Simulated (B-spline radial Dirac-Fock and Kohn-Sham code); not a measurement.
**X-ray scattering factor of Ra²⁷⁺**

System: Ra²⁷⁺ in the configuration 1s2 2s2 2p6 3s2 3p6 3d10 4s2 4p6 4d10 4f14 5s1.

The run's input, task.json:

```json
{"items": [{
  "Z": 88,
  "q": 27,
  "cfg": [[1, 0, 2], [2, 0, 2], [2, 1, 6], [3, 0, 2], [3, 1, 6], [3, 2, 10], [4, 0, 2], [4, 1, 6], [4, 2, 10], [4, 3, 14], [5, 0, 1]],
  "A": 226,
  "rrms": 5.7211,
  "do": ["scatter"],
  "s": [0.0, 0.05, 0.1, 0.15, 0.2, 0.25, 0.3, 0.35, 0.4, 0.45, 0.5, 0.6, 0.7, 0.8, 0.9, 1.0, 1.1, 1.2, 1.4, 1.6, 1.8, 2.0, 2.5, 3.0, 3.5, 4.0, 5.0, 6.0],
  "pz": [0, 0.1, 0.14, 0.19, 0.27, 0.38, 0.53, 0.74, 1.0, 1.4, 2.0, 2.8, 3.9, 5.4, 7.6, 11.0, 15.0, 21.0, 29.0, 40.0, 56.0],
  "hv_scatter": [2000, 8047.8, 10000, 17479.3, 30000, 50000, 100000, 1000000]
}]}
```

Launch: `python xray_run.py task.json out`

Model: Dirac-Fock densities. Program: a radial B-spline solver. f₀ is the Fourier transform of the spherical electron density, S the Waller-Hartree incoherent function, and s = sin θ/λ. The electron scattering factor follows from the Mott-Bethe formula f_e = 0.023934 Å⁻¹·(Z − f₀)/s².

| s (Å⁻¹) | f₀ | S | f_e (Å) |
| --- | --- | --- | --- |
| 0 | 61.000 | 0.000 | – |
| 0.05 | 60.889 | 0.089 | 259.548 |
| 0.1 | 60.559 | 0.354 | 65.678 |
| 0.15 | 60.014 | 0.784 | 29.769 |
| 0.2 | 59.265 | 1.365 | 17.193 |
| 0.25 | 58.325 | 2.076 | 11.364 |
| 0.3 | 57.208 | 2.896 | 8.189 |
| 0.35 | 55.932 | 3.804 | 6.265 |
| 0.4 | 54.518 | 4.778 | 5.008 |
| 0.45 | 52.986 | 5.800 | 4.138 |
| 0.5 | 51.358 | 6.853 | 3.508 |
| 0.6 | 47.898 | 9.006 | 2.666 |
| 0.7 | 44.302 | 11.166 | 2.134 |
| 0.8 | 40.714 | 13.290 | 1.768 |
| 0.9 | 37.251 | 15.354 | 1.500 |
| 1 | 34.002 | 17.340 | 1.292 |
| 1.1 | 31.022 | 19.235 | 1.127 |
| 1.2 | 28.345 | 21.034 | 0.992 |
| 1.4 | 23.920 | 24.357 | 0.782 |
| 1.6 | 20.634 | 27.368 | 0.630 |
| 1.8 | 18.260 | 30.140 | 0.515 |
| 2 | 16.540 | 32.709 | 0.428 |
| 2.5 | 13.718 | 38.211 | 0.284 |
| 3 | 11.569 | 42.347 | 0.203 |
| 3.5 | 9.611 | 45.379 | 0.153 |
| 4 | 7.958 | 47.687 | 0.120 |
| 5 | 5.849 | 51.048 | 0.079 |
| 6 | 4.843 | 53.379 | 0.055 |

f₀ starts at the number of electrons, 61, and has fallen to half at s ≈ 1.12 Å⁻¹. The sum of ⟨r²⟩ over the electrons is 6.024 bohr². For an ion f_e diverges as s goes to zero, because of the net charge.

Values without a named source are computed, but for edge energies of neutral atoms, which are taken from tables.
